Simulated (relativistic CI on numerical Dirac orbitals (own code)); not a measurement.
# Md3+: 4f photoemission

Computed with this model: Dirac-Coulomb-Breit CI, separate exchange-only KLI orbitals for each configuration, QED by a radiative potential, valence Slater integrals scaled by 0.7, multiplet model of photoemission in the sudden approximation; configurations [Rn] 5f12 → [Xe] 4f13 5d10 5f12 6s2 6p6; 300 K; Lorentzian 0.7 eV and Gaussian 0.6 eV FWHM. Energies are those of the free ion, without screening or charge transfer. The energies are binding energies and can lie tens of eV above those of solids. S is read from ⟨S²⟩ = S(S + 1).

Computed curve for free ion, scaled to 100 at the maximum (points under 2 are left out and the grid is thinned):

(Energy (eV), Intensity): (632.4, 2.0), (632.9, 2.8), (633.3, 3.7), (633.8, 5.8), (634.3, 10.6), (634.7, 21.3), (635.2, 55.7), (635.6, 89.0), (636.1, 96.1), (636.6, 55.8), (637.0, 32.3), (637.5, 18.6), (638.0, 15.2), (638.4, 21.8), (638.9, 25.5), (639.4, 20.1), (639.8, 18.6), (640.3, 13.4), (640.8, 10.9), (641.2, 10.0), (641.7, 9.0), (642.1, 6.2), (642.6, 3.1), (652.9, 2.1), (653.3, 2.7), (653.8, 3.9), (654.3, 6.7), (654.7, 12.2), (655.2, 30.9), (655.7, 58.2), (656.1, 74.1), (656.6, 72.1), (657.1, 62.8), (657.5, 36.8), (658.0, 14.9), (658.4, 8.4), (658.9, 4.8), (659.4, 3.2), (659.8, 2.6), (660.3, 2.1)

The ground state has S = 0.98, and the centroid lies at 645.17 eV.
